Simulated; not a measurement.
Calculated with an electronic-structure code (gas phase, PBE0-D4/def2-TZVP geometries, no zero-point term in ΔE). CCSD(T)/CBS adds triple-zeta CCSD(T) − MP2 to the extrapolated MP2 energy (def2 sets, frozen cores). Functionals use def2-TZVPP. For Se, Ti outer-core shells are correlated without core-valence functions, which leaves a few kJ/mol of doubt a bond. Scalar relativity is left out up to krypton. Each species was taken in one conformer, which may not be the lowest.

Consider the redistribution: `C[Se][Se]C` + `C#[C][Ti]([OH])([F])[F]` → `C[Se][Ti]([OH])([F])[F]` + `C#C[Se]C`.

**Question.** Is it downhill or uphill in electronic energy at CCSD(T)/CBS, and by how much? (Estimate.)

**Answer.** The calculation gave: Downhill: ΔE = -5.2 kcal/mol.

**Question.** What do these levels give: r2SCAN-D4, ωB97M-V, CCSD(T)/def2-TZVPP, SCS-MP2/def2-QZVPP, HF/CBS(def2), CCSD/CBS(def2)? (Estimate.)

**Answer.** Computed: r2SCAN-D4 -6.5, ωB97M-V -4.2, CCSD(T)/def2-TZVPP -5.8, SCS-MP2/def2-QZVPP -5.9, HF/CBS(def2) -0.5, CCSD/CBS(def2) -3.7 kcal/mol.

Largest T1 diagnostic among the species: 0.023, so the coupled-cluster value is less sure than usual.

In def2-TZVPP, CCSD(T) changes the Hartree–Fock value by −5.2 kcal/mol (the triples alone add −1.5 kcal/mol) and MP2 changes it by −7.6 kcal/mol.

Wall-clock times of runs on species here (8 to 10 atoms): PBE0-D4/def2-TZVPP single point (4 runs), 2.3 to 4.7 s each on 2 to 4 threads, plus one NVIDIA H100 GPU for one of the runs; PBE0-D4/def2-TZVP vibrational analysis (3 runs), 2.1 to 2.3 min each on 2 to 4 threads. They ran on various AMD EPYC, Arm Neoverse and Intel Xeon processors. The hosts and some GPUs were shared, and the program was a development build.
